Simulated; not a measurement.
Relaxations of different proposals for one formula. [GeO2Cl]−. Multiplicity 1 throughout.

Level of theory: PBE0/def2-TZVPD, restricted.

```tsv
	start	first stationary point	final structure	point group	ΔE (kcal/mol)
A	trigonal planar	minimum	same bonds, planar with angles of 110°, 110° and 140°	C2v	0.0
B	T-shaped, trans Cl/O	minimum	same bonds, planar with angles of 110°, 110° and 140°	C2v	0.0
C	pyramidal, angles summing to 284°	minimum	same bonds, planar with angles of 110°, 110° and 140°	C2v	0.0
D	T-shaped, trans O/O	minimum	same bonds, planar with angles of 110°, 110° and 140°	C2v	0.0
```

ΔE is the electronic energy of the final structure above the lowest one found. Bonds are judged by distance (1.2 times the sum of covalent radii, 1.32 for bridging hydrogen, 1.5 where pieces are held stiffly; atoms across a flat four-ring of two O, N, S or halogen bridges, and doubly bridged s-block atoms, are not joined). An optimiser finds the nearest stationary point, so a lower structure may exist.
